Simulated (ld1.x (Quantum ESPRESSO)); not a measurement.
## Pseudopotential generation for Cm: PAW, revPBE, fully relativistic.

curium, PAW, made with ld1.x (Quantum ESPRESSO) 7.5 (revPBE, fully relativistic). Core [Xe] 4f14 5d10, reference 5f7 6s2 6p6 6d0 7s0 7p0 (charge +3). Waves: 6s (bound): rcut 1.75, rcutus 2.00 bohr; 7s (bound, empty): rcut 1.75, rcutus 2.00 bohr; 6p (bound): rcut 2.50, rcutus 2.70 bohr; 7p (bound, empty): rcut 2.50, rcutus 2.70 bohr; 6d (bound, empty): rcut 2.10, rcutus 2.75 bohr; 6d channel at -0.35 Ry: rcut 2.10, rcutus 2.75 bohr; 5f (bound): rcut 1.45, rcutus 1.60 bohr; 5f channel at -0.75 Ry: rcut 1.45, rcutus 1.60 bohr. Local part: all-electron potential smoothed inside 1.20 bohr (lloc = -2). Core correction: Bessel-smoothed model core inside 1.40 bohr. Augmentation charge: BG, radius 1.65 bohr.

Open shells are filled in proportion to 2j + 1 (rel_dist='average').

All-electron outer shells of the reference configuration (revPBE, scalar-relativistic, ld1.x):

| shell | level (eV) | outermost node (bohr) | outermost maximum (bohr) |
| --- | --- | --- | --- |
| 5p | -271.40 | 0.38 | 0.65 |
| 5d | -144.99 | 0.40 | 0.73 |
| 6s | -80.05 | 0.72 | 1.23 |
| 6p | -49.60 | 0.82 | 1.47 |
| 5f | -30.64 | 0.40 | 0.91 |
| 7s | -23.22 | 1.58 | 2.89 |
| 6d | -23.02 | 0.97 | 2.04 |
| 7p | -16.72 | 1.95 | 3.62 |

Results:

| Property | Result |
| --- | --- |
| Configuration tests | test run stopped at test 1 of 7 (negative rho) |

The ghost test of this file was not conclusive.

Generation and tests took about 3.1 s on one core of a shared server CPU.
